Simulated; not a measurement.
Species: Au+. Configuration: [Xe] 4f14 5d10 (the NIST ground configuration).

Method: Dirac Kohn-Sham, PBE, spin-unpolarised, spherical densities, point nucleus; computed with a radial shooting solver on a logarithmic mesh with Libxc functionals.

Energy parts (eV):
part                       energy
total                  -518315.68
kinetic                 595711.40
electron-nucleus      -1305164.96
Hartree                 201078.19
exchange-correlation     -9940.31

Orbitals (lengths in bohr, moments of r in powers of bohr):
| orbital | occ. | eigenvalue (eV) | <1/r> | <r^2> |
|---|---|---|---|---|
| 1s1/2 | 2 | -80665.02 | 95.84 | 0.0003930 |
| 2s1/2 | 2 | -14227.54 | 23.55 | 0.005935 |
| 2p1/2 | 2 | -13641.42 | 23.49 | 0.004202 |
| 2p3/2 | 4 | -11805.50 | 19.14 | 0.005390 |
| 3s1/2 | 2 | -3364.117 | 8.640 | 0.03855 |
| 3p1/2 | 2 | -3101.100 | 8.550 | 0.03516 |
| 3p3/2 | 4 | -2695.959 | 7.416 | 0.04159 |
| 3d3/2 | 4 | -2260.278 | 7.314 | 0.03190 |
| 3d5/2 | 6 | -2173.226 | 7.055 | 0.03365 |
| 4s1/2 | 2 | -736.7681 | 3.655 | 0.1870 |
| 4p1/2 | 2 | -624.6616 | 3.544 | 0.1909 |
| 4p3/2 | 4 | -527.5112 | 3.151 | 0.2236 |
| 4d3/2 | 4 | -344.3661 | 2.947 | 0.2362 |
| 4d5/2 | 6 | -326.2775 | 2.857 | 0.2479 |
| 5s1/2 | 2 | -116.6042 | 1.477 | 0.9677 |
| 4f5/2 | 6 | -91.4667 | 2.480 | 0.2975 |
| 4f7/2 | 8 | -87.6561 | 2.445 | 0.3061 |
| 5p1/2 | 2 | -80.3429 | 1.348 | 1.142 |
| 5p3/2 | 4 | -63.9031 | 1.202 | 1.381 |
| 5d3/2 | 4 | -16.2985 | 0.8624 | 2.806 |
| 5d5/2 | 6 | -14.7312 | 0.8241 | 3.079 |
| 6s1/2 | 0 | -13.2222 | 0.4806 | 7.936 |
| 6p1/2 | 0 | -7.4693 | 0.3700 | 13.15 |
| 6p3/2 | 0 | -6.4629 | 0.3304 | 16.12 |

The highest occupied level is 5d5/2 at -14.731 eV. Summed over all electrons, <r^2> = 48.45 bohr^2, which gives a Langevin (diamagnetic) susceptibility term of -38.4 x 10^-6 cm^3/mol. For comparison, the ionisation energy in NIST's Atomic Spectra Database is 20.20 eV (measured). In exact Kohn-Sham theory the highest level is minus the ionisation energy, but local and semilocal functionals leave it too shallow, through self-interaction and a potential that decays too fast; potentials with the right tail come closer.

The calculation behind this took 0.29 s (wall time) on one thread of Intel Xeon Platinum 8259CL. The host was shared with other jobs.
